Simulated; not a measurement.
Tm XLII, configuration [Ar] 3d10. Method: scalar-relativistic Kohn-Sham, B86b exchange with PBE correlation, spin-unpolarised, spherical densities, point nucleus; computed with a radial shooting solver on a logarithmic mesh with Libxc functionals.

Unscreened Slater integrals over Kohn-Sham orbitals (hartree). Empty in this configuration: 4s.

integral     value
F0(3d,3d)   4.6771
F2(3d,3d)   2.3918
F4(3d,3d)   1.5408
F0(3d,3p)   4.3671
F2(3d,3p)   2.1047
G1(3d,3p)   2.2978
G3(3d,3p)   1.5196
F0(3d,3s)   4.3425
G2(3d,3s)   1.7721
F0(3d,2p)   5.9798
F2(3d,2p)   1.7321
G1(3d,2p)   1.5862
G3(3d,2p)  0.91203
F0(3d,4s)   2.6129
G2(3d,4s)  0.25157
F0(3p,3p)   4.1845
F2(3p,3p)   2.1020
F0(3p,3s)   4.1589
G1(3p,3s)   2.7185
F0(3p,2p)   5.5706
F2(3p,2p)   1.3615
G0(3p,2p)  0.54118
G2(3p,2p)  0.59226
F0(3p,4s)   2.5659
G1(3p,4s)  0.26469
F0(3s,3s)   4.1425
F0(3s,2p)   5.4421
G1(3s,2p)  0.53770
F0(3s,4s)   2.5604
G0(3s,4s)  0.20131
F0(2p,2p)   12.121
F2(2p,2p)   5.7305
F0(2p,4s)   2.9393
G1(2p,4s)  0.15353
F0(4s,4s)   2.0842

Run time: the run behind this took 0.11 s of wall time on one thread (processor not recorded).
